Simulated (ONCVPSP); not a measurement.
Plane-wave convergence, ONCV potential for polonium (Po)

```
Element                 : polonium
Generator               : ONCVPSP 4.0.1
Type                    : optimised norm-conserving Vanderbilt (ONCV)
Functional              : PBE
Relativity              : fully relativistic
Frozen core             : [Kr] 4d10 4f14
Valence charge          : 24
Reference configuration : 5s2 5p6 5d10 6s2 6p4
Partial waves           : 5s+6s: rc 1.35 bohr, ncon 4, nbas 8, qcut 8.4 1/bohr, 2 projectors; 5p+6p: rc 1.70 bohr, ncon 4, nbas 8, qcut 7.8 1/bohr, 2 projectors; 5d: rc 1.40 bohr, ncon 4, nbas 8, qcut 12.5 1/bohr, 3 projectors, debl 3.1 Ha; f scattering state at 0.4 Ha: rc 1.65 bohr, ncon 4, nbas 7, qcut 7.2 1/bohr, 2 projectors, debl 1 Ha
Local potential         : polynomial inside 0.95 bohr (lpopt 4, dvloc0 1 Ha)
Core correction         : Teter function, fcfact 2.75, rcfact 1.4
```

Open shells are filled in proportion to 2j + 1.

**Question.** For each optimised wave give the share of its norm inside rc, the residual kinetic energy above qcut (Ha) and the cutoffs (Ha) for errors of 10, 1, 0.1 and 0.01 mHa per electron.

**Answer.**

| wave | norm inside rc | residual KE | 10 mHa | 1 mHa | 0.1 mHa | 0.01 mHa |
| --- | --- | --- | --- | --- | --- | --- |
| 5s | 0.969 | 6.1e-05 | 23.3 | 29.4 | 34.4 | 92.1 |
| 6s | 0.121 | 1.4e-04 | 23.0 | 30.3 | 37.9 | 112.9 |
| 5p j=3/2 | 0.979 | 1.1e-07 | 16.1 | 20.1 | 23.4 | 26.1 |
| 6p j=3/2 | 0.090 | 2.8e-06 | 12.5 | 16.5 | 19.6 | 23.1 |
| 5p j=1/2 | 0.991 | 4.1e-06 | 18.9 | 23.1 | 26.4 | 29.9 |
| 6p j=1/2 | 0.162 | 1.1e-06 | 16.1 | 20.8 | 24.6 | 27.5 |
| 5d j=5/2 | 0.726 | 2.4e-08 | 21.8 | 26.9 | 45.6 | 56.1 |
| d projector 2 j=5/2 | 0.058 | 9.2e-09 | 19.8 | 25.4 | 42.8 | 56.3 |
| d projector 3 j=5/2 | 0.062 | 5.8e-08 | 22.6 | 28.5 | 49.8 | 60.5 |
| 5d j=3/2 | 0.758 | 2.4e-08 | 23.5 | 28.9 | 35.2 | 54.1 |
| d projector 2 j=3/2 | 0.058 | 1.2e-08 | 21.1 | 26.9 | 34.2 | 55.8 |
| d projector 3 j=3/2 | 0.065 | 4.2e-08 | 23.9 | 29.8 | 49.2 | 61.1 |
| f projector 1 j=7/2 | 0.040 | 6.3e-05 | 11.7 | 18.9 | 24.8 | 60.3 |
| f projector 2 j=7/2 | 0.236 | 1.2e-03 | 20.4 | 26.2 | 41.9 | 69.3 |
| f projector 1 j=5/2 | 0.042 | 7.1e-05 | 12.0 | 19.2 | 25.2 | 61.5 |
| f projector 2 j=5/2 | 0.240 | 1.3e-03 | 20.7 | 26.4 | 42.4 | 69.6 |

The occupied waves need 30 Ha and 46 Ha for 1 and 0.1 mHa. Note: ghosts flagged at negative energy: f7/2 at -337.9 eV; GHOST(+) flagged for s at 247.9 eV, f5/2 at 494.1 eV. A true bound ghost makes a file unfit for plane-wave use.

Time and hardware: the ONCVPSP run behind this took 15 s (wall time) on one thread (processor not recorded).
